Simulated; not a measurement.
Neutral copernicium, configuration [Rn] 5f14 6d10 7d2 (a chosen configuration; the ground configuration is not known). Method: Dirac Kohn-Sham, LDA (Slater exchange, Perdew-Wang correlation), spin-unpolarised, spherical densities, finite nucleus; open shells are shared between the two j in proportion to 2j + 1; Fermi nuclear charge, rms radius 6.07 fm (estimated from 0.836 A^(1/3) + 0.57 fm); computed with a radial shooting solver on a logarithmic mesh with Libxc functionals.

Normalised radial functions P(r) = r R(r) (large component), r in bohr:

| r | 7d5/2 |
|---|---|
| 0.001061 | 0.0000 |
| 0.001785 | 0.0000 |
| 0.003003 | 0.0001 |
| 0.005051 | 0.0002 |
| 0.008496 | 0.0010 |
| 0.01418 | 0.0034 |
| 0.02384 | 0.0108 |
| 0.04011 | 0.0264 |
| 0.06746 | 0.0393 |
| 0.1135 | 0.0083 |
| 0.1909 | -0.0515 |
| 0.321 | 0.0106 |
| 0.5357 | 0.0717 |
| 0.901 | -0.0806 |
| 1.516 | -0.1265 |
| 2.549 | 0.0758 |
| 4.288 | 0.3279 |
| 7.212 | 0.3853 |
| 12.13 | 0.1664 |
| 20.24 | 0.0180 |

7d5/2: eigenvalue -1.175 eV, 4 radial nodes at r = 0.121, 0.307, 0.716, 2.19 bohr, <r> = 7.27 bohr, 90 % of the charge inside 10.9 bohr.

Timing: the calculation behind this took 0.27 s of wall time on one thread (processor not recorded).
